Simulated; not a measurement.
The numbers below are computed, except where a source is named.
All-electron atom: Ir+ in [Xe] 4f14 5d(3/2: 4, 5/2: 3) 6s1. Level of theory: Dirac Kohn-Sham, relativistic LDA (MacDonald-Vosko exchange, VWN5 correlation), spin-unpolarised, spherical densities, finite nucleus; Fermi nuclear charge, rms radius 5.4032 fm (a radial shooting solver on a logarithmic mesh with Libxc functionals).

Unscreened Slater integrals over Kohn-Sham orbitals (cm^-1). Large and small components are both included.

integral,value
"F0(6s1/2,6s1/2)",73301
"F0(6s1/2,5d5/2)",85483
"G2(6s1/2,5d5/2)",23188
"F0(6s1/2,5d3/2)",86212
"G2(6s1/2,5d3/2)",21485
"F0(6s1/2,5p3/2)",90939
"G1(6s1/2,5p3/2)",7355.3
"F0(5d5/2,5d5/2)",116980
"F2(5d5/2,5d5/2)",59557
"F4(5d5/2,5d5/2)",38999
"F0(5d5/2,5d3/2)",119230
"F2(5d5/2,5d3/2)",60722
"G2(5d5/2,5d3/2)",60646
"G4(5d5/2,5d3/2)",39752
"F0(5d5/2,5p3/2)",136090
"F2(5d5/2,5p3/2)",65626
"G1(5d5/2,5p3/2)",78382
"G3(5d5/2,5p3/2)",48177
"F0(5d3/2,5d3/2)",121620
"F2(5d3/2,5d3/2)",62076
"F0(5d3/2,5p3/2)",139720
"F2(5d3/2,5p3/2)",68616
"G1(5d3/2,5p3/2)",83492
"G3(5d3/2,5p3/2)",51336
"F0(5p3/2,5p3/2)",169380
"F2(5p3/2,5p3/2)",91020

Cost: the calculation behind this needed 0.18 s (wall time) on one thread (processor not recorded).
